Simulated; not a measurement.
Reactions of C2H5BClFO, SMILES `CCOB(F)Cl`.

Calculated with an electronic-structure code (gas phase, PBE0-D4/def2-TZVP geometries, no zero-point term in ΔE). CCSD(T)/CBS is the MP2 limit (def2-TZVPP, def2-QZVPP) plus CCSD(T) − MP2 in def2-TZVPP, frozen cores. This one scheme is used for every species. For Ge, Mg outer-core shells are correlated without core-valence functions, which leaves a few kJ/mol of doubt a bond. Scalar relativity is left out up to krypton. One conformer a species, not always the lowest.

```
                                                                                                                               reaction  MP2/CBS(def2) (kcal/mol)
                                                                                               `CCOB(F)Cl` + CH₃OH → `COB(F)Cl` + `CCO`                       0.9
                                                                                  `CCOB(F)Cl` + `OC(F)(F)F` → `FB(Cl)OC(F)(F)F` + `CCO`                      10.1
                                                                                     `CCOB(F)Cl` + `[F][MgH]` → `CCOBCl` + `[F][Mg][F]`                     -12.1
                                                                  `CCOB(F)Cl` + `C[SiH2]N[SiH](O)O` → `CCOB(C)Cl` + `O[SiH](O)N[SiH2]F`                      -8.3
                                                                                    `CCOB(F)Cl` + `CB(F)CCl` → `FB(Cl)CCl` + `CCOB(C)F`                      -1.3
                                                                        `CCOB(F)Cl` + `C[SiH2][GeH3]` → `C[SiH2]B(F)Cl` + `CC[O][GeH3]`                      36.8
                                                                      `CCOB(F)Cl` + `O[SiH2][SiH2]Cl` → `O[SiH2]B(F)Cl` + `CCO[SiH2]Cl`                      10.8
                                                                      `CCOB(F)Cl` + `CN[Si](F)(Cl)OC` → `CCOB(Cl)Cl` + `CN[Si](F)(F)OC`                       0.4
                                                                                      `CCOB(F)Cl` + `C[SiH3]` → `FB(Cl)C[SiH3]` + `CCO`                      28.1
`CCOB(F)Cl` + `FC(F)(F)C1=CC(C(F)(F)F)=[O+][Al-]([Cl])([Cl])[O]1` → `F[B-]1(Cl)OC(C(F)(F)F)=CC(C(F)(F)F)=[O+]1` + `CC[O][Al]([Cl])[Cl]`                      30.7
```

Give the CCSD(T)/CBS values in the same order. (An estimate is asked.)

Computed: 0.8, 9.5, -9.9, -7.5, -1.5, 36.6, 11.3, 0.7, 28.2, 31.2 kcal/mol.

Largest T1 diagnostic: 0.015, for `F[B-]1(Cl)OC(C(F)(F)F)=CC(C(F)(F)F)=[O+]1`.

Wall-clock times of runs on species here (3 to 17 atoms): PBE0-D4/def2-TZVPP single point (29 runs), 0.35 to 39 s each on 2 to 11 threads, plus one NVIDIA H100 GPU for 8 of the runs; CCSD(T)/def2-QZVPP single point (3 runs), 6.5 to 87 s each on 2 threads; PBE0-D4/def2-TZVP relaxation (29 runs), 2.3 to 99 s each on 2 to 11 threads, plus one NVIDIA H100 GPU for 10 of the runs; PBE0-D4/def2-TZVP vibrational analysis (17 runs), 5.5 s to 5.1 min each on 2 to 4 threads, plus one NVIDIA H100 GPU for one of the runs. They ran on various AMD EPYC, Arm Neoverse and Intel Xeon processors (where recorded). Some hosts and some GPUs were shared with other jobs. The program was a development build.
